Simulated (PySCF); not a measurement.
# Computed properties of Al(H)2(Cl)(OMe2) (C₂H₈AlClO), SMILES COC.[AlH2][Cl] (of its parts, which are bonded in the computed structure), neutral, multiplicity 1

Al(H)2(Cl)(OMe2) (C2H8AlClO), SMILES COC.[AlH2][Cl] (of its parts, which are bonded in the computed structure), neutral, multiplicity 1. Geometry optimised at ωB97X-D3(BJ)/def2-SVP. The structure was generated by enumeration; whether it is a known compound was not checked. One conformer was computed; it need not be the lowest. All values are computed for the isolated molecule unless a solvent is named; none is compared with measurement here.

**Structure.** All 33 harmonic modes at ωB97X-D3(BJ)/def2-SVP (PySCF) are real, so it is a minimum.

**Vibrations.** The strongest infrared lines (harmonic, unscaled, degenerate partners summed) lie at 737 cm⁻¹ (468 km/mol, H 91 %), 799 cm⁻¹ (287 km/mol, H 93 %), 1925 cm⁻¹ (273 km/mol, H 96 %). The softest mode is at 41 cm⁻¹ and the zero-point energy is 62.2 kcal/mol.

**Electronic structure.** HF/def2-TZVP (PySCF) places the frontier levels at -10.68 and 2.94 eV, a gap of 13.62 eV, and gives a dipole moment of 6.27 D and a mean polarisability of 63.5 bohr³. PBE/def2-TZVP (PySCF) at the same geometry gives -6.25 and -0.67 eV, so its gap is 8.04 eV narrower. An orbital gap is neither the optical nor the fundamental gap.

**Excitations.** TDA-ωB97X/def2-SVPD (PySCF) has S1 at 7.02 eV (177 nm, f = 0.018, weak); the most intense of the 10 singlets computed lies at 8.87 eV (f = 0.24). T1 (TDA) is at 6.66 eV, 0.36 eV under S1. TDA-PBE/def2-SVPD (PySCF) puts S1 at 5.62 eV. No vertical singlet excitation falls in the visible range (under 3.1 eV).

**NMR.** GIAO shifts at PBE0/pcSseg-1 (PySCF) (non-relativistic, atoms alike by connectivity averaged): ¹³C at 63.6 ppm against TMS; ¹H from 4.0 to 4.4 ppm against TMS. Without spin–orbit terms, shifts of atoms bonded to Cl or Br come out too high.
